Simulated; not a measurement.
Reactions of `CC(C)C(C)(C)C(C)C`.

Gas-phase electronic energies from the program, PBE0-D4/def2-TZVP geometries. CCSD(T)/CBS adds triple-zeta CCSD(T) − MP2 to the extrapolated MP2 energy (def2 sets, frozen cores). This one scheme is used for every species, atoms too. For atomizations the MP2-based limit and the directly extrapolated one differ by several kJ/mol either way, and by 10 to 25 for some Ge, Se and Sn compounds, so smaller differences from it don't rank the levels. Open shells (•) are unrestricted, without spin–orbit coupling. Spin–orbit coupling would lower the free atoms: a little for C. Bonds to Ga, Ge, Se are less sure, by a few kJ/mol each and by 10 to 20 or more in all where they break to atoms, as the def2 sets lack core-valence functions. Scalar relativity is left out up to krypton. Each species was taken in one conformer, which may not be the lowest.

| reaction | MP2/CBS(def2) (kcal/mol) |
| --- | --- |
| `CC(C)C(C)(C)C(C)C` + `O[SiH]1C=N1` → `CO[SiH]1C=N1` + `CCC(C)(C)C(C)C` | 15.4 |
| `CC(C)C(C)(C)C(C)C` + `[CH3][GeH]([OH])[SeH]` → `C[O][GeH]([CH3])[SeH]` + `CC(C)C(C)C(C)C` | 16.7 |
| `CC(C)C(C)(C)C(C)C` + `[OH][GaH2]` → `C[O][GaH2]` + `CCC(C)(C)C(C)C` | 14.9 |
| `CC(C)C(C)(C)C(C)C` → `CCCCCC(C)(C)C` | -1.2 |
| `CC(C)C(C)(C)C(C)C` + `[F][AlH][SH]` → `C[S][AlH][F]` + `CCC(C)(C)C(C)C` | 3.8 |
| `CC(C)C(C)(C)C(C)C` → 9 C• + 20 H• | 2796.3 |
| `CC(C)C(C)(C)C(C)C` + `CCCCN` → `CCCCNC(C)C` + `CC(C)C(C)C` | 4.9 |
| `CC(C)C(C)(C)C(C)C` → `CC(C)C(C)C(C)(C)C` | -0.3 |
| `CC(C)C(C)(C)C(C)C` → `CC(C)(C)CC(C)(C)C` | -1.0 |
| `CC(C)C(C)(C)C(C)C` → `CC(C)CC(C)C(C)C` | 0.7 |

(1) Give the CCSD(T)/CBS values in the same order. (Estimate.)

Largest T1 diagnostic: 0.015, for `C[O][GaH2]`.

Answers

(1) The calculation gave: 13.7, 14.6, 13.1, -2.1, 3.6, 2773.1, 3.2, -0.4, -1.0, -0.3 kcal/mol.

Wall-clock times of runs on species here (5 to 29 atoms): PBE0-D4/def2-TZVP relaxation (18 runs), 7.5 to 87 s each on 2 to 6 threads, plus one NVIDIA H100 GPU for 10 of the runs; PBE0-D4/def2-TZVP vibrational analysis (5 runs), 23 s to 2.7 min each on 2 threads. They ran on various AMD EPYC, Arm Neoverse and Intel Xeon processors (where recorded). Some hosts and some GPUs were shared with other jobs. The program was a development build.
